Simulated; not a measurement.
Q: The radon ion Rn27+, 59 electrons, occupied as [Kr] 4d10 4f13. Method: non-relativistic Kohn-Sham, TPSS, spin-polarised, spherical densities, point nucleus; open shells are filled with parallel spins first (spin-orbit coupling, left out, can overturn this in heavy ions); meta-GGA in the generalised Kohn-Sham scheme; relativity is left out, which matters for an element this heavy; computed with a radial shooting solver on a logarithmic mesh with Libxc functionals. Some entries of the table are withheld. Estimate them.

orbital,occ.,eigenvalue (Ry),<1/r> (bohr^-1)
1s down,1,-6473.131,85.46
1s up,1,-6473.130,85.46
2s up,1,-1149.197,20.21
2s down,1,-1149.194,20.21
2p up,3,-1110.648,20.24
2p down,3,-1110.646,20.24
3s up,1,-320.8413,7.914
3s down,1,-320.7476,7.916
3p up,3,-302.3400,7.871
3p down,3,-302.2551,7.873
3d up,5,-267.9740,7.812
3d down,5,-267.9125,7.813
4s up,1,-114.3459,3.579
4s down,1,-114.2371,3.578
4p up,3,-105.9763,3.503
4p down,3,-105.8660,3.502
4d up,5,(1),(2)
4d down,5,(3),(4)
4f up,7,-69.46250,3.125
4f down,6,-69.33132,3.123

A: 
(1) 4d up eigenvalue (Ry): -90.52457
(2) 4d up <1/r> (bohr^-1): 3.356
(3) 4d down eigenvalue (Ry): -90.40904
(4) 4d down <1/r> (bohr^-1): 3.354

The calculation behind this needed 0.26 s of wall time on one thread (processor not recorded).
